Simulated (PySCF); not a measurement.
Species: Cu(CNMe)(SH), C2H4CuNS (singlet state).
Cartesian coordinates in Å at the PBE0-D3(BJ)/def2-SVP level; atoms count from 1:
```
atom  x, y, z in Å
Cu1    0.160    0.052   -2.136
C2     0.153    0.044   -0.298
N3     0.140    0.045    0.868
C4     0.127    0.046    2.274
H5     1.042    0.520    2.655
H6     0.074   -0.986    2.650
H7    -0.746    0.605    2.640
S8     0.206    0.082   -4.288
H9    -1.022   -0.478   -4.390
```

Level of theory: PBE0-D3(BJ)/def2-SVP geometry optimisation, gas phase (PySCF).

Q: Which atoms are bound to Cu1, and at what distances?

A: 2 atoms: C2 1.838 Å, S8 2.153 Å. The nearest atom not counted as bound is H9, at 2.60 Å.

Q: What is the shape at Cu1?

A: Linear: angle 178.9°.

Q: What are the other bond lengths?

A: C2–N3 1.166 Å; N3–C4 1.406 Å; C4–H5, C4–H6, C4–H7 1.100 Å; S8–H9 1.354 Å.

Q: Give some angles away from the centre.

A: Cu1–C2–N3 179.5°, C2–N3–C4 179.9°.

Point group: near Cs, missed by 0.09 Å at most; the miss may be what the optimiser left on a soft mode. Charge 0, singlet. Whether it is a minimum is left open (no frequencies).

The PBE0-D3(BJ)/def2-SVP geometry optimisation behind this (9 atoms in its input) needed 40 s (wall time) on one thread of Arm Neoverse V1, with a peak memory of 0.44 GiB. The host was shared, so the time is rough.
